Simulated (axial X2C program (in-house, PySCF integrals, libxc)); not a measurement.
FrB⁺: cheaper levels and CCSD(T), with spin–orbit coupling

All values were computed with an axial X2C code built on PySCF integrals. Two-component (2c) means X2C with spin–orbit coupling and atomic mean-field two-electron Coulomb and Gaunt terms. Basis: Fr dyall-cv3z [16s18p12d6f1g], B dyall-v3z [7s6p2d1f] (cores contracted in-house); Gaussian nuclei, density fitting, unrestricted open shells. Masses: Fr 223.020 u, B 11.009 u.

State: Ω = 1/2 (⟨Sz⟩ = 0.49, ⟨Lz⟩ = 0.01 at HF); fragments Fr+ + B.

| level | Re (Å) | ωe (cm⁻¹) | De (eV) |
| --- | --- | --- | --- |
| PBE0 | 3.786 | 110.9 | 0.262 |
| HF | 3.994 | 95.6 | 0.195 |
| CCSD | 3.869 | 106.9 | 0.255 |
| BLYP | 3.912 | 97.0 | 0.234 |

Correlated methods: 11 electrons correlated (number of frozen shells: Fr 5 s, 4 p, 3 d, 1 f; B 1 s), 275 virtual spin orbitals or spinors in MP2, 90 natural virtuals in coupled cluster.

CCSD(T), same Hamiltonian and basis:

Re = 3.854 Å, ωe = 108.4 cm⁻¹, De = 0.25 eV; T1 = 0.009 (Lee–Taylor normalisation).

Task: Give the differences from CCSD(T) in the columns below.

Result: 

| level | ΔRe (Å) | Δωe (cm⁻¹) |
| --- | --- | --- |
| PBE0 | -0.068 | 2.5 |
| HF | 0.140 | -12.8 |
| CCSD | 0.015 | -1.5 |
| BLYP | 0.058 | -11.4 |

The state is a single determinant with fixed occupations, the lowest that a limited PBE0 search found. Dissociation energies refer to the lowest single-determinant-based atoms at the same level and basis. Density functionals use the spin component along the axis (collinear). Coupled cluster ran in a truncated set of natural virtual spinors; the MP2 energy of the rest was added. (T) has no such correction and the atoms are truncated less, which lowers De at CCSD(T) by a hundredth of an eV or more. In 2c an atomic determinant is not the ground J level, so De misses part of the atomic spin–orbit lowering. This holds for PBE0, CCSD, BLYP, CCSD(T). PBE0 can misorder states that lie within some tenths of an eV, so this need not be the ground state of the molecule. The nearest other 2c determinant of the search, Ω = 3/2, lies 0.34 eV up at the distance of the search. The functionals have no current-density term, which raises determinants with orbital currents, atoms included. The bond is weak, and without diffuse functions and with truncated virtuals even CCSD(T) can be tens of per cent off in De.

Run times: 4 timed runs behind this (inputs of 2 atoms) needed 5.8 s to 1.9 min of wall time each, on one thread (processor not recorded).
